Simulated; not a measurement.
Cf II, configuration [Xe] 4f14 5d10 5f10 6p6 7s1 6f2 (not the ground configuration).

Calculated with a radial shooting solver on a logarithmic mesh with Libxc functionals: Dirac Kohn-Sham, PBE, spin-unpolarised, spherical densities, finite nucleus; open shells are shared between the two j in proportion to 2j + 1; Fermi nuclear charge, rms radius 5.84 fm (estimated from 0.836 A^(1/3) + 0.57 fm).

Energy parts (eV):
| part | energy |
|---|---|
| total | -899887.21 |
| kinetic | 1142104.32 |
| electron-nucleus | -2357749.43 |
| Hartree | 330403.79 |
| exchange-correlation | -14645.89 |

Orbitals (lengths in bohr, moments of r in powers of bohr; <r^-3> diverges for s and p1/2):
1s1/2: occ. 2; eigenvalue (eV) -135133.4; <r> 0.01240; <r^2> 0.0002182
2s1/2: occ. 2; eigenvalue (eV) -25884.07; <r> 0.05117; <r^2> 0.003177
2p1/2: occ. 2; eigenvalue (eV) -25051.04; <r> 0.04100; <r^2> 0.002152
2p3/2: occ. 4; eigenvalue (eV) -19785.04; <r> 0.05208; <r^2> 0.003309; <r^-3> 44570
3s1/2: occ. 2; eigenvalue (eV) -6681.533; <r> 0.1336; <r^2> 0.02061
3p1/2: occ. 2; eigenvalue (eV) -6292.968; <r> 0.1249; <r^2> 0.01836
3p3/2: occ. 4; eigenvalue (eV) -5059.608; <r> 0.1448; <r^2> 0.02440; <r^-3> 11370
3d3/2: occ. 4; eigenvalue (eV) -4444.456; <r> 0.1244; <r^2> 0.01815; <r^-3> 2037
3d5/2: occ. 6; eigenvalue (eV) -4203.806; <r> 0.1301; <r^2> 0.01974; <r^-3> 1506
4s1/2: occ. 2; eigenvalue (eV) -1780.969; <r> 0.2887; <r^2> 0.09428
4p1/2: occ. 2; eigenvalue (eV) -1600.718; <r> 0.2858; <r^2> 0.09317
4p3/2: occ. 4; eigenvalue (eV) -1269.056; <r> 0.3239; <r^2> 0.1192; <r^-3> 3108
4d3/2: occ. 4; eigenvalue (eV) -983.0035; <r> 0.3182; <r^2> 0.1166; <r^-3> 529.7
4d5/2: occ. 6; eigenvalue (eV) -923.4648; <r> 0.3293; <r^2> 0.1246; <r^-3> 380.4
4f5/2: occ. 6; eigenvalue (eV) -546.5746; <r> 0.3132; <r^2> 0.1142; <r^-3> 97.58
4f7/2: occ. 8; eigenvalue (eV) -530.2603; <r> 0.3185; <r^2> 0.1179; <r^-3> 90.52
5s1/2: occ. 2; eigenvalue (eV) -424.2016; <r> 0.5903; <r^2> 0.3898
5p1/2: occ. 2; eigenvalue (eV) -350.6261; <r> 0.6091; <r^2> 0.4169
5p3/2: occ. 4; eigenvalue (eV) -266.4574; <r> 0.6896; <r^2> 0.5339; <r^-3> 784.1
5d3/2: occ. 4; eigenvalue (eV) -158.4021; <r> 0.7574; <r^2> 0.6513; <r^-3> 113.8
5d5/2: occ. 6; eigenvalue (eV) -145.8743; <r> 0.7849; <r^2> 0.6995; <r^-3> 80.22
5f5/2: occ. 4.28571; eigenvalue (eV) -28.8680; <r> 1.096; <r^2> 1.441; <r^-3> 11.10
5f7/2: occ. 5.71429; eigenvalue (eV) -27.1037; <r> 1.125; <r^2> 1.520; <r^-3> 10.02
6s1/2: occ. 0; eigenvalue (eV) -79.4181; <r> 1.283; <r^2> 1.836
6p1/2: occ. 2; eigenvalue (eV) -57.0263; <r> 1.413; <r^2> 2.236
6p3/2: occ. 4; eigenvalue (eV) -42.6624; <r> 1.638; <r^2> 3.007; <r^-3> 128.0
6d3/2: occ. 0; eigenvalue (eV) -17.4684; <r> 2.236; <r^2> 5.706; <r^-3> 11.02
6d5/2: occ. 0; eigenvalue (eV) -16.2797; <r> 2.337; <r^2> 6.232; <r^-3> 7.568
6f5/2: occ. 0.857143; eigenvalue (eV) -3.2024; <r> 6.245; <r^2> 44.42; <r^-3> 0.1640
6f7/2: occ. 1.14286; eigenvalue (eV) -3.1765; <r> 6.304; <r^2> 45.21; <r^-3> 0.1579
7s1/2: occ. 1; eigenvalue (eV) -16.7023; <r> 3.023; <r^2> 10.19
7p1/2: occ. 0; eigenvalue (eV) -11.6493; <r> 3.575; <r^2> 14.31
7p3/2: occ. 0; eigenvalue (eV) -9.5976; <r> 4.119; <r^2> 18.96; <r^-3> 18.58

The highest occupied level is 6f7/2 at -3.176 eV. The configuration is held as typed, so some empty levels lie below it. Summed over all electrons, <r^2> = 145.9 bohr^2, which gives a Langevin (diamagnetic) susceptibility term of -116 x 10^-6 cm^3/mol. The density falls to 0.001 e/bohr^3 at r = 5.56 bohr. The electron density at the nucleus is 1.027e+07 e/bohr^3.

Run time: the calculation behind this took 0.34 s (wall time) on one thread (processor not recorded).
